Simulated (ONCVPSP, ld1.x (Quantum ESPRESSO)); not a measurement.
**Hardness and transferability of assorted potentials**

Generated with ld1.x 7.5 (TM, RRKJ, ultrasoft, PAW), atompaw 4.2 or ONCVPSP 4.0.1. The cutoff is in Ry: for ld1.x and atompaw files where the sum of valence levels is converged to 10 mRy in a Bessel basis, for ONCV files where the hardest occupied wave has 1 mHa per electron of residual kinetic energy. The error is the largest all-electron minus pseudo excitation energy over each file’s own four to seven test configurations (ionisations up to +4, promotions, holes and added fractions of an electron), all of which were solved. The labels leave out finer settings (local radius, basis sizes, second energies), which also bear on the numbers. Spin-polarised tests are not counted. The rows are a selection from randomly drawn settings: files with unsolved tests, undetermined cutoffs or missed reference levels are left out.

A true bound ghost makes a file unfit for plane-wave use even where its test errors are small: the radial tests pick states by their node count and pass the ghost by.

```tsv
element	potential	cutoff (Ry)	largest error (meV)	bound ghosts
Mg	TM, LDA (PZ), scalar-relativistic, rc 2.55/2.15/2.60 (spd), local s, core correction yes, reference 3s1.5 3p0.5	6	+38	none
Al	ONCV, PBE, scalar-relativistic, rc 2.00/2.25/1.80 (spd), local smoothed, core correction no, reference 3s2 3p0.5, qcut 3.4/3/4.7, projectors 1/2/1	11	+29	none
Ga	ONCV, PBEsol, non-relativistic, rc 1.05/0.70/1.40 (spd), local smoothed, core correction yes, reference 3s2 3p6 3d10 4s1, qcut 12.3/14.2/8.8, projectors 3/2/2	169	-514	none
Tc	RRKJ, LDA (PZ), scalar-relativistic, rc 2.20/2.80/1.30 (spd), local s, core correction no, reference 4d5 5s1 5p0	70	-371	none
Rh	ONCV, PBE, fully relativistic, rc 1.38/1.50/1.42 (spd), local smoothed, core correction no, reference 4s2 4p6 4d8 5s1, qcut 6/7.4/10.2, projectors 2/1/2	99	+5.1	none
Cs	ONCV, PBEsol, scalar-relativistic, rc 3.20/2.55/3.15 (spd), local smoothed, core correction yes, reference 5s2 5p6 6s1, qcut 4.7/5.6/3.3, projectors 2/2/3	20	-4.1	none
Hg	ONCV, PBE, fully relativistic, rc 1.60/1.50/2.00 (spd), local smoothed, core correction yes, reference 5s2 5p6 5d10 6s2, qcut 7.8/7.4/7.7, projectors 2/1/3	73	-54	none
At	ONCV, PBE, scalar-relativistic, rc 1.70/1.85/1.75/0.70 (spdf), local smoothed, core correction yes, reference 4f14 5d10 6s2 6p5, qcut 3.5/5.3/8/25.3, projectors 3/2/3/2	562	-30	s, p
```

(1) Fill in the row for Mg: RRKJ, LDA (PZ), non-relativistic, rc 2.55/3.55 (sp), local s, core correction yes, reference 3s1 3p1.

(2) Fill in the row for Cd: ONCV, Wu-Cohen, scalar-relativistic, rc 1.50/1.60/1.30 (spd), local smoothed, core correction no, reference 4s2 4p6 4d10 5s1, qcut 9.2/8.9/7.4, projectors 2/2/2.

Results:

(1) cutoff 6 Ry, largest error +16 meV, bound ghosts: none.

(2) cutoff 133 Ry, largest error -5.5 meV, bound ghosts: none.

Timing: 10 timed runs behind this took 1.7 to 6.2 s of wall time each (median 3.9 s), on one thread (processor not recorded).
